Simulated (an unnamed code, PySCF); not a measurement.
This unnamed-code input computes a SVWN5/def2-TZVPD energy:

Unnamed-code input:
```yaml
crystal:
  periodic: [false, false, false]
  atoms:
    - {symbol: C, position_ang: [1.54950262, 0.03541386, -0.03666936]}
    - {symbol: C, position_ang: [0.07274314, 0.11773600, 0.06451624]}
    - {symbol: C, position_ang: [-0.96170164, 0.80437000, 0.49431824]}
    - {symbol: C, position_ang: [-1.13702037, -0.61306389, -0.30810985]}
    - {symbol: H, position_ang: [1.94832719, -0.87013057, 0.44491615]}
    - {symbol: H, position_ang: [1.89228484, 0.00110116, -1.08181019]}
    - {symbol: H, position_ang: [2.02253847, 0.90412733, 0.44170104]}
    - {symbol: H, position_ang: [-1.47315837, -1.50156545, 0.24513677]}
    - {symbol: H, position_ang: [-1.53113469, -0.60026836, -1.33427542]}
basis:
  gaussian:
    orbitals: def2-TZVPD
hamiltonian:
  xc: {name: SVWN5}
total_charge: -1
output: {forces: true}
```

Problem. Write an input for the same energy in PySCF and say what it gives.

Solution. 
```python
from pyscf import gto, scf, dft

mol = gto.M(
    atom='''
    C     1.54950262    0.03541386   -0.03666936
    C     0.07274314    0.11773600    0.06451624
    C    -0.96170164    0.80437000    0.49431824
    C    -1.13702037   -0.61306389   -0.30810985
    H     1.94832719   -0.87013057    0.44491615
    H     1.89228484    0.00110116   -1.08181019
    H     2.02253847    0.90412733    0.44170104
    H    -1.47315837   -1.50156545    0.24513677
    H    -1.53113469   -0.60026836   -1.33427542
    ''',
    basis='def2-tzvpd',
    charge=-1,
    spin=0,
    verbose=4,
)

mf = dft.RKS(mol, xc='svwn').density_fit(auxbasis='def2-universal-jkfit')
mf.grids.level = 3
mf.conv_tol = 1e-9
mf.max_cycle = 100
mf.max_memory = 1500
mf.kernel()
if not mf.converged:
    mf = mf.newton()
    mf.kernel(mf.make_rdm1())
mf.analyze()
```
It gives -153.91465 Eh, and the unnamed code -153.91457 Eh, a difference of 0.08 mEh, from the treatment of integrals and grids.

It need not be the lowest isomer of its formula. Whether it binds its extra electron was not tested at this geometry.
